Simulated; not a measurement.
Np2+, 91 electrons, occupied as [Xe] 4f14 5d10 5f5 6s1.5 6p6 7s0.5 (fractional occupations, a model configuration).

Method: scalar-relativistic Kohn-Sham, B86b exchange with PBE correlation, spin-polarised, spherical densities, point nucleus; open shells are filled with parallel spins first (spin-orbit coupling, left out, can overturn this in heavy ions); computed with a radial shooting solver on a logarithmic mesh with Libxc functionals.

Energy parts (eV):
total: -782811.36
kinetic: 926333.78
electron-nucleus: -1985675.65
Hartree: 289670.73
exchange-correlation: -13140.23

Orbitals (lengths in bohr, moments of r in powers of bohr; <r^-3> diverges for s and p1/2; r(max) is where P^2 peaks):
orbital  occ.  eigenvalue (eV)    r(max)       <r^4>  <r^-3>
1s up       1        -119250.7  0.007952   1.840e-07       -
1s down     1        -119250.7  0.007952   1.840e-07       -
2s up       1        -22398.85   0.04745  0.00002509       -
2s down     1        -22398.82   0.04745  0.00002509       -
2p up       3        -18523.95   0.04071  0.00002316   49790
2p down     3        -18523.93   0.04071  0.00002316   49790
3s up       1        -5684.665    0.1344   0.0008848       -
3s down     1        -5684.190    0.1344   0.0008847       -
3p up       3        -4612.598    0.1375    0.001067   12130
3p down     3        -4612.102    0.1375    0.001067   12130
3d up       5        -3701.988    0.1125   0.0008248    1333
3d down     5        -3701.601    0.1125   0.0008246    1334
4s up       1        -1467.387    0.2992     0.01779       -
4s down     1        -1467.057    0.2992     0.01779       -
4p up       3        -1117.564    0.3205     0.02489    3207
4p down     3        -1117.284    0.3205     0.02488    3206
4d up       5        -772.0895    0.3234     0.03121   322.0
4d down     5        -771.7830    0.3235     0.03118   321.9
4f up       7        -407.9106    0.2805     0.03544   72.26
4f down     7        -407.4367    0.2805     0.03532   72.26
5s up       1        -337.6961    0.6207      0.3190       -
5s down     1        -336.1330    0.6200      0.3159       -
5p up       3        -229.4198    0.6908      0.5308   762.6
5p down     3        -227.3114    0.6896      0.5238   769.7
5d up       5        -117.2110    0.7807       1.094   62.30
5d down     5        -114.4661    0.7779       1.078   63.19
6s up       1         -63.7987     1.320       7.633       -
6s down   0.5         -60.5259     1.323       7.927       -
6p up       3         -37.8625     1.580       18.29   123.5
6p down     3         -35.2312     1.595       19.65   117.2
5f up       5         -17.7166     1.030       12.45   6.037
7s up     0.5         -15.6352     3.127       249.8       -
5f down     0         -14.6623     1.024       15.58   5.883
7s down     0         -14.3729     3.179       262.1       -

The highest occupied level is 7s up at -15.635 eV. Spin moment in Bohr magnetons: 6.

Time and hardware: the run behind this needed 0.25 s of wall time on one thread (processor not recorded).
